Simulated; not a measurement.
```yaml
crystal:
  periodic: [false, false, false]
  atoms:
    - {symbol: F, position_ang: [-0.604167, -0.009728, 1.896759]}
    - {symbol: Hf, position_ang: [-0.077032, -0.044759, 0.117702]}
    - {symbol: I, position_ang: [2.080539, -1.558364, -0.093809]}
    - {symbol: I, position_ang: [-2.061695, -0.946230, -1.390759]}
    - {symbol: I, position_ang: [0.600095, 2.453380, -0.565356]}
basis:
  gaussian: {orbitals: def2-mTZVPP, fitting: {mean_field: cc-pVTZ-jkfit}}
total_charge: -1
magnetization: {spin_polarized: true, initial_magnetization: 1}
hamiltonian: {xc: {name: B97M-V}}
output: {forces: true}
```

```sh
$ dft run in.yaml --threads 4 --pin off --events-out ev --progress --plain --max-ram 11315MiB
```

**Question.** How does the program answer? (Estimate.)

**Answer.** Computed: The input was rejected before any iteration.
```
Functional definition: B97M-V
Error: <dir> the basis set cc-pVTZ-JKFIT has no functions for Hf
```
